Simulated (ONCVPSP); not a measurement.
## U: one change to an ONCV potential, before and after

* Element: uranium (U)
* Generator: ONCVPSP 4.0.1
* Type: optimised norm-conserving Vanderbilt (ONCV)
* Functional: revPBE
* Relativity: scalar-relativistic
* Frozen core: [Xe] 4f14 5d10
* Valence charge: 14
* Reference configuration: 5f2 6s2 6p6 6d2 7s2
* Partial waves: 6s+7s: rc 2.50 bohr, ncon 3, nbas 6, qcut 6.2 1/bohr, 2 projectors; 6p: rc 2.30 bohr, ncon 5, nbas 8, qcut 6 1/bohr, 2 projectors, debl 0.9 Ha; 6d: rc 4.00 bohr, ncon 5, nbas 10, qcut 4.1 1/bohr, 1 projector; 5f: rc 1.65 bohr, ncon 5, nbas 8, qcut 10.6 1/bohr, 3 projectors, debl 3 Ha
* Local potential: polynomial inside 1.65 bohr (lpopt 2, dvloc0 1 Ha)
* Core correction: none

In the p channel the program set the typed energies aside and used -0.929, 0.250 Ha.

Change: local potential polynomial inside 1.60 bohr (lpopt 5, dvloc0 0 Ha).

Cutoffs: the cutoffs (Ha) at which the residual kinetic energy of the hardest occupied pseudo-wave falls to 1 and 0.1 mHa per electron; they do not see the model core or the augmentation charge, which bear on the density cutoff. Errors are all-electron minus pseudo energies relative to the spin-unpolarised reference configuration.

Task: How do hardness, ghosts and transferability respond?

Result: The potential gets neither clearly harder nor softer (45 Ha and 51 Ha → 45 Ha and 51 Ha); the lowest positive-energy flag moves from none to s at 10.0 eV; the errors of the 4 common tests hardly move; the range in which the s phases agree narrows (upper end 4.0 → 0.3); neither file shows a bound ghost.

| quantity | base | changed |
| --- | --- | --- |
| cutoff, loose | 45 Ha | 45 Ha |
| cutoff, tight | 51 Ha | 51 Ha |
| bound ghosts | none | none |
| GHOST(+) flags under 300 eV | none | s at 10.0 eV, p at 121.9 eV |
| error for 5f3 6s2 6p6 6d1 7s2, meV [ΔE -2.17 eV] | -83 | -74 |
| error for 5f3 6s2 6p6 6d1 7s1, meV [ΔE 4.46 eV] | -71 | -64 |
| error for 5f3 6s2 6p6 6d1 7s0, meV [ΔE 16.37 eV] | -57 | -51 |
| error for 5f4 6s2 6p6 6d1 7s0, meV [ΔE 5.65 eV] | -119 | -105 |
| s: phases at 2.53 bohr within 0.05 rad from the reference energy up to (Ha; the scan ends near 5) | 4.0 | 0.3 |
| p: phases at 2.33 bohr within 0.05 rad from the reference energy up to (Ha; the scan ends near 5) | to the end of the scan | 4.0 |
| d: phases at 4.07 bohr within 0.05 rad from the reference energy up to (Ha; the scan ends near 5) | 0.4 | 0.4 |
| f: phases at 1.68 bohr within 0.05 rad from the reference energy up to (Ha; the scan ends near 5) | to the end of the scan | to the end of the scan |

The phases are scanned on a grid, which can step over a narrow ghost, so a range of agreement may be shorter than given.

Timing: two timed runs behind this took 7.5 s of wall time each, on one thread (processor not recorded).
